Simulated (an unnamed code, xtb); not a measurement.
One start relaxed at several levels (xtb for GFN2-xTB, else the unnamed code in def2-TZVP; the unnamed code runs restricted): SiCl(OH)3, start shape: tetrahedral.

```xyz
8

Si     0.1018     0.0771     0.3182
Cl     0.7529     1.4575     1.7711
O     -0.1657     0.9093    -1.1989
H      0.0123     1.8627    -1.1806
O     -1.3926    -0.6661     0.8477
H     -1.9911    -0.9369     0.1339
O      1.3226    -1.1588     0.0988
H      1.3598    -1.5449    -0.7903
```
Charge 0, spin multiplicity 1.

The start has about Cs symmetry, which a relaxation tends to keep; saddle points are then followed down their imaginary modes, and whether a run stops on one can hang on numerical noise. Bonds are judged by distance (1.2 times the sum of covalent radii, 1.32 for bridging hydrogen, 1.5 where pieces are held stiffly; atoms across a flat four-ring of two O, N, S or halogen bridges, and doubly bridged s-block atoms, are not joined).

| level | first stationary point | lowering from it (kcal/mol) | final structure | point group | Cl–Si bonds (Å) | O–Si bonds (Å) | O–H bonds (Å) | lowest mode (cm⁻¹) | rough cost (core-s, shared machine) |
|---|---|---|---|---|---|---|---|---|---|
| GFN2-xTB | saddle of order 2, 238i, 73i cm⁻¹ | 3.3 | same bonds, tetrahedral | C3 | 2.027 | 1.615 | 0.953 | 170 | - |
| PBE0-D3(BJ) | first-order saddle, 100i cm⁻¹ | 1.1 | same bonds, tetrahedral | C3 | 2.059 | 1.620 | 0.958 | 130 | 1000 |
